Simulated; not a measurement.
Candidate structures and what became of them. [germylsilane]+. Multiplicity 2 throughout.

Start A:

```xyz
8

Si    -1.2113     0.1216     0.0213
Ge     1.1054    -0.1099    -0.0205
H     -1.7817    -0.7115     1.0806
H     -1.5824     1.5146     0.2663
H     -1.7759    -0.2969    -1.2625
H      1.6767    -1.0479     1.0073
H      1.6862    -0.6233    -1.3060
H      1.8830     1.1533     0.2134
```
Charge +1, spin multiplicity 2.

The numbers are results of r2SCAN/def2-TZVP, unrestricted, not measurements.

```csv
,start,first stationary point,final structure,point group; torsions H3-Si1-Ge2-H6 (°),ΔE (kcal/mol)
A,torsions set: H3-Si1-Ge2-H6 = 0 deg,"first-order saddle (C3v; mode on H; against the end: another conformation, H–Ge–Si–H torsions 0/120° against 60°)",same bonds,C3v; 60,0.0
B,flat 2D drawing taken as the geometry,no bound minimum reached,"separated H3Si + GeH3 (closest contact H···H 15.0 Å, total charge +1)",C2v,18.4
C,torsions set: H3-Si1-Ge2-H6 = -60 deg,minimum,same bonds,C3v; -60,0.0
D,torsions set: H3-Si1-Ge2-H6 = 60 deg,minimum,same bonds,C3v; 60,0.0
E,torsions set: H3-Si1-Ge2-H6 = 90 deg,minimum,same bonds,C3v; 60,0.0
```

A symmetric start tends to keep its symmetry and may stop on a saddle point; such points were followed down their imaginary modes. ΔE is the electronic energy of the final structure above the lowest one found. Bonds are judged by distance (1.2 times the sum of covalent radii, 1.32 for bridging hydrogen, 1.5 where pieces are held stiffly; atoms across a flat four-ring of two O, N, S or halogen bridges, and doubly bridged s-block atoms, are not joined). A few starts can't show that the lowest structure is among them.
B: Which piece holds the charge and spin is not read from the run.
B: Distances between the pieces and their soft modes are only loosely converged. Both pieces stayed planar, and the energy was still falling as they drifted apart. Semilocal functionals such as r2SCAN tend to spread the charge over both distant pieces and put such a state too low, so 18.4 kcal/mol is not a dissociation energy.
